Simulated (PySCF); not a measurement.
## Worked example: oscillator strength and radiative lifetime

Ga2(mu-OMe)2(H)4 (C2H10Ga2O2), SMILES [GaH2][O]C.[GaH2][O]C (of the two monomers; the molecule is their bridged dimer), neutral, multiplicity 1.

Coordinates come from a PBE-D3(BJ)/def2-SVP optimisation. The isomer is the one that the SMILES or the coordinates give; other isomers of the formula were not compared.

TDA-ωB97X/def2-SVPD in PySCF 2.14.0 puts the first singlet state with f over 0.02 at 7.77 eV (vertical), with the transition dipole (0.018, -0.070, -0.460) in atomic units.

Find the oscillator strength, the wavelength and the radiative lifetime that this transition would have in vacuum if emission retraced absorption.


|μ|² = 0.2168 au, so |μ| = 1.18 D. ΔE = 7.77/27.211 = 0.2855 hartree. f = (2/3) ΔE |μ|² = 0.041 (the program prints 0.041).
λ = 1239.84/7.77 = 160 nm; ν = 62669 cm⁻¹.
Einstein's coefficient A = 0.6670 ν² f s⁻¹ (ν in cm⁻¹) = 1.1e8 s⁻¹, so τ = 1/A = 9.2 ns. This state is S5; the lower singlets have f = 0.000, 0.000, 0.006, 0.000. The figure is the radiative limit of this one transition; relaxation, internal conversion, crossing to triplets and a medium change what is measured.
